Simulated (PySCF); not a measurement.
Someone meant to run TPSS/6-31G* (PySCF) on pyrrole (C$_{4}$H$_{5}$N), singlet, at a GFN2-xTB geometry.

The PySCF input:
```python
from pyscf import gto, scf, dft

mol = gto.M(
    atom='''
H     0.023319   -0.005694    2.121335
N     0.012260   -0.002994    1.115307
C    -0.001043    1.107468    0.332876
C     0.008294   -1.109239    0.326823
C    -0.013699    0.707232   -0.974338
C    -0.007764   -0.701991   -0.978186
H    -0.000540    2.091539    0.758768
H     0.017096   -2.095581    0.747335
H    -0.025862    1.345969   -1.835154
H    -0.014564   -1.336098   -1.842478
''',
    basis='6-13g*',
    charge=0,
    spin=0,
    verbose=4,
)

mf = dft.RKS(mol)
mf.xc = 'tpss'
mf.kernel()
mf.analyze()
```

What the program printed (banner, timings and long lists left out):

```
Traceback (most recent call last):
  File "site-packages/pyscf/gto/basis/__init__.py", line 695, in load
  File "site-packages/basis_set_exchange/api.py", line 213, in get_basis
  File "site-packages/basis_set_exchange/api.py", line 84, in _get_basis_metadata
KeyError: 'Basis set 6-13g* does not exist'

During handling of the above exception, another exception occurred:

Traceback (most recent call last):
  File "input.py", line 3, in <module>
  File "site-packages/pyscf/gto/mole.py", line 119, in M
  File "site-packages/pyscf/gto/mole.py", line 2563, in build
  File "site-packages/pyscf/gto/mole.py", line 458, in format_basis
  File "site-packages/pyscf/gto/mole.py", line 493, in converter
  File "site-packages/pyscf/gto/mole.py", line 486, in load
  File "site-packages/pyscf/gto/basis/__init__.py", line 698, in load
pyscf.lib.exceptions.BasisNotFoundError: 6-13g*
```

Task: Find the mistake and give the fix.

Result: The basis name is misspelt as 6-13g*. The program stops before any SCF cycle: `pyscf.lib.exceptions.BasisNotFoundError: 6-13g*`. Mend: type 6-31G*.
```diff
 ''',
-    basis='6-13g*',
+    basis='6-31g*',
     charge=0,
```
The mended run converges to -210.19923 Eh.
